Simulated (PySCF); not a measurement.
Rigid-rotor lines calculated for a species of formula C2H7BN2 (commonest isotopes; PySCF, PBE0-D3(BJ)/def2-SVP geometry optimisation, gas phase), labelled J(Ka,Kc):

```tsv
transition	MHz
1(0,1) ← 0(0,0)	6168.0
2(1,1) ← 1(1,0)	13288.4
1(1,1) ← 0(0,0)	9664.3
2(0,2) ← 1(0,1)	12166.4
2(1,2) ← 1(1,1)	11383.4
```

Problem. Find the rotational constants.

Solution. 1(0,1) ← 0(0,0) is B + C, 2(1,1) ← 1(1,0) is 3B + C and 2(1,2) ← 1(1,1) is B + 3C, so B − C is half the difference of the last two, 952.5 MHz. 1(1,1) ← 0(0,0) is A + C. A = 7056.5, B = 3560.2, C = 2607.7 MHz.

Problem. What moments of inertia, asymmetry and inertial defect follow?

Solution. I = 505379 MHz·u·Å² over each constant: Ia = 71.62, Ib = 141.95, Ic = 193.80 u·Å²; κ = (2B − A − C)/(A − C) = -0.572 (asymmetric top); Δ = Ic − Ia − Ib = -19.77 u·Å².

Problem. Which dipole components do these lines need?

Solution. μa and μb (a-type: ΔKa even, ΔKc odd; b-type: both odd). The calculation gives |μa| = 5.52 D, |μb| = 4.45 D, |μc| = 1.23 D.

Problem. Where do these fall, and of which type are they? 2(1,1) ← 2(0,2); 2(2,1) ← 1(1,0); 2(1,1) ← 2(1,2); 3(0,3) ← 2(0,2); 3(3,0) ← 3(2,1); 3(2,1) ← 2(2,0); 3(1,3) ← 2(0,2); 3(2,2) ← 3(1,3); 2(1,2) ← 1(0,1); 3(0,3) ← 2(1,2); 3(2,2) ← 2(2,1); 3(1,2) ← 2(2,1); 3(1,2) ← 2(1,1); 3(3,0) ← 2(2,1); 3(3,1) ← 2(2,0).

Solution. 
```
     transition    MHz  type  branch
2(1,1) ← 2(1,2)   2857     a       Q
2(1,1) ← 2(0,2)   5571     b       Q
3(1,2) ← 2(2,1)   9327     b       R
3(2,2) ← 3(1,3)  14873     b       Q
2(1,2) ← 1(0,1)  14880     b       R
3(0,3) ← 2(1,2)  15145     b       R
3(0,3) ← 2(0,2)  17859     a       R
3(2,2) ← 2(2,1)  18504     a       R
3(2,1) ← 2(2,0)  19149     a       R
3(3,0) ← 3(2,1)  19165     b       Q
3(1,3) ← 2(0,2)  19690     b       R
3(1,2) ← 2(1,1)  19815     a       R
2(2,1) ← 1(1,0)  23777     b       R
3(3,1) ← 2(2,0)  38295     b       R
3(3,0) ← 2(2,1)  38484     b       R
```

Problem. Which structure gave them?

Solution. `C[B@@H-]([NH3+])C#N`, point group C1. Three constants can't fix a structure by themselves; this is the one that was computed:
```xyz
12
C2H7BN2 angstrom
C      1.588   -0.480    1.570
B      0.859    0.411    0.448
N     -0.619   -0.236    0.155
C      0.530    1.892    0.907
N      0.242    2.965    1.247
H      1.753   -1.521    1.240
H      1.042   -0.510    2.530
H      2.582   -0.062    1.789
H      1.417    0.410   -0.642
H     -1.128    0.305   -0.545
H     -1.186   -0.259    1.005
H     -0.525   -1.194   -0.187
```

No PBE0-D3(BJ)/def2-SVP frequencies stand behind this structure, so it isn't proved a minimum. Zero-point vibration and centrifugal distortion are left out. A rigid rotor knows nothing of internal rotation, which can split or shift real lines. Quadrupole hyperfine structure (11B, 14N) is left out.

Timing: the PBE0-D3(BJ)/def2-SVP geometry optimisation behind this (12 atoms in its input) took 37 s (wall time) on one thread of Arm Neoverse V1, with a peak memory of 0.43 GiB. The host was shared with other jobs, which can slow a run.
